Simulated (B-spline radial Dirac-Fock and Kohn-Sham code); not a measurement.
# Binding energies of Zn²⁺

System: Zn²⁺, 1s2 2s2 2p6 3s2 3p6 3d10, inside a Watson sphere of charge -2 and radius 3 Å (a model of the Madelung potential; inside it an electron's potential energy is raised by 9.6 eV); nuclear rms radius 3.9283 fm (A = 64).

The run's input, task.json:

```json
{"items": [{
  "Z": 30,
  "q": 2,
  "cfg": [[1, 0, 2], [2, 0, 2], [2, 1, 6], [3, 0, 2], [3, 1, 6], [3, 2, 10]],
  "A": 64,
  "rrms": 3.9283,
  "watson": [-2, 3.0],
  "do": ["binding"]
}]}
```

Launch: `python xray_run.py task.json out`

Level of theory: ΔSCF Dirac-Fock with Breit, self-energy and vacuum polarisation, finite nucleus, configuration average; an atomic code on a B-spline grid. Correlation and solid-state effects are left out. Energies are counted from the vacuum level.

All terms are in eV, carry their sign (relaxation lowers the binding energy) and add up to the binding energy; ⟨r⟩ is the mean radius of the orbital in the initial state.

```
  subshell  −ε (Koopmans)  relaxation   Gaunt  retardation  self-energy  vacuum polarisation  binding energy  ⟨r⟩ (bohr)
    K (1s)         9746.0      -47.78  -13.10         0.84        -6.45                 0.60          9680.1       0.050
   L1 (2s)         1244.7      -23.92   -0.89         0.02        -0.68                 0.06          1219.3       0.225
L2 (2p1/2)         1092.2      -25.85   -1.69         0.18         0.08                 0.00          1064.9       0.196
L3 (2p3/2)         1068.1      -25.53   -1.17         0.19         0.02                 0.00          1041.6       0.199
   M1 (3s)          168.7       -5.84   -0.09         0.00        -0.10                 0.01           162.6       0.682
M2 (3p1/2)          118.8       -5.48   -0.18         0.02         0.01                 0.00           113.1       0.708
M3 (3p3/2)          115.5       -5.29   -0.11         0.02         0.00                 0.00           110.1       0.718
M4 (3d3/2)          32.06       -4.30   -0.01         0.00         0.00                 0.00           27.75       0.859
M5 (3d5/2)          31.62       -4.22    0.02         0.00         0.00                 0.00           27.42       0.866
```

For the deepest level, K (1s), the Breit terms make up -0.127 % of the binding energy, QED -0.060 % and orbital relaxation -0.494 %.

Values without a named source are computed, but for edge energies of neutral atoms, which are taken from tables.
